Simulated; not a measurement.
A set of 12 reactions (hydrogenolysis), with CCSD(T)/CBS values in kJ/mol:

```tsv
reaction	ΔE
`BCBC` + H₂ → `BC` + `BC`	4.6
`C=C(F)/C(F)=C/F` + H₂ → `C=CF` + `F/C=C/F`	-22.0
`B[C]1([AlH2])CC1` + H₂ → `BC1CC1` + `[AlH3]`	-12.7
`O[SiH2]C#C[SiH3]` + H₂ → `C#C[SiH3]` + `O[SiH3]`	25.0
`C[SiH2][S][GaH2]` + H₂ → `C[SiH3]` + `[SH][GaH2]`	48.4
`N/C=N/BF` + H₂ → `C=NBF` + NH₃	-11.3
`C=[C]([AlH2])[SiH2]O` + H₂ → `C=[CH][AlH2]` + `O[SiH3]`	-3.5
`C=C(S)C[SeH]` + H₂ → `C=CS` + `C[SeH]`	-39.9
`[OH][GeH2][SiH](O)O` + H₂ → `O[SiH2]O` + `[OH][GeH3]`	-9.4
`C[CH](C)[Ge][NH2]` + H₂ → `C[CH2][Ge][NH2]` + CH₄	-69.5
`[OH][GaH][SiH2]F` + H₂ → `[OH][GaH2]` + `F[SiH3]`	-11.0
`N[SiH2]C=[Se]` + H₂ → `N[SiH3]` + `C=[Se]`	-5.3
```

Isolated molecules relaxed with PBE0-D4/def2-TZVP; ΔE leaves out vibrations. CCSD(T)/CBS is the MP2 limit (def2-TZVPP, def2-QZVPP) plus CCSD(T) − MP2 in def2-TZVPP, frozen cores. This one scheme is used for every species. Double bonds are as drawn, so ΔE can hold a change between cis and trans. DFT in def2-TZVPP. B3LYP here is the variant with VWN-RPA as its local correlation; programs differ in this. For Ga, Ge, Se outer-core shells are correlated without core-valence functions, which leaves a few kJ/mol of doubt a bond. Scalar relativity is left out up to krypton. One conformer a species, not always the lowest.

Q: Give the mean, mean absolute and largest difference (level minus CCSD(T)/CBS, kJ/mol) for: PBE-D4, B3LYP-D4, ωB97X-V, B2PLYP, PBE0, MP2/def2-TZVPP, SCS-MP2/def2-TZVPP, CCSD/def2-TZVPP, CCSD(T)/def2-TZVPP, HF/def2-QZVPP, MP2/def2-QZVPP, SCS-MP2/def2-QZVPP, HF/CBS(def2), MP2/CBS(def2). (Best estimate.)

A: The calculation gave: 
```csv
level,mean,mean absolute,largest
PBE-D4,6.6,6.6,15.0
B3LYP-D4,-0.6,3.3,7.1
ωB97X-V,-3.4,5.1,10.4
B2PLYP,-7.0,7.8,-12.1
PBE0,-4.9,6.7,-12.9
MP2/def2-TZVPP,4.1,5.4,9.8
SCS-MP2/def2-TZVPP,-3.8,4.2,-11.1
CCSD/def2-TZVPP,-8.6,8.6,-12.6
CCSD(T)/def2-TZVPP,-2.7,2.8,-6.6
HF/def2-QZVPP,-29.0,29.2,-41.6
MP2/def2-QZVPP,5.6,6.2,10.4
SCS-MP2/def2-QZVPP,-2.5,2.9,-9.2
HF/CBS(def2),-29.0,29.2,-41.6
MP2/CBS(def2),6.8,6.9,11.7
```

The largest T1 diagnostic in the set is 0.015, for `[OH][GaH2]` (customary mark 0.02).

CCSD(T)/CBS is a level of theory with its own doubt, and the functionals carry their triple-zeta basis error, so these figures describe this set and don't rank the functionals.

Wall times of runs on species here (2 to 14 atoms): PBE0-D4/def2-TZVPP single point (35 runs), 0.05 to 6.5 s each on 2 to 8 threads; wB97X-V/def2-TZVPP single point (35 runs), 0.15 to 14 s each on 2 to 8 threads; CCSD(T)/def2-TZVPP single point (35 runs), 0.1 s to 8.6 min each on 2 to 8 threads, plus one NVIDIA H100 GPU for 2 of the runs; PBE0-D4/def2-TZVP vibrational analysis (31 runs), 0.15 s to 3.3 min each on 2 to 8 threads, plus one NVIDIA H100 GPU for one of the runs. They ran on various AMD EPYC, Arm Neoverse and Intel Xeon processors (where recorded). Some hosts and some GPUs were shared with other jobs. The program was a development build.
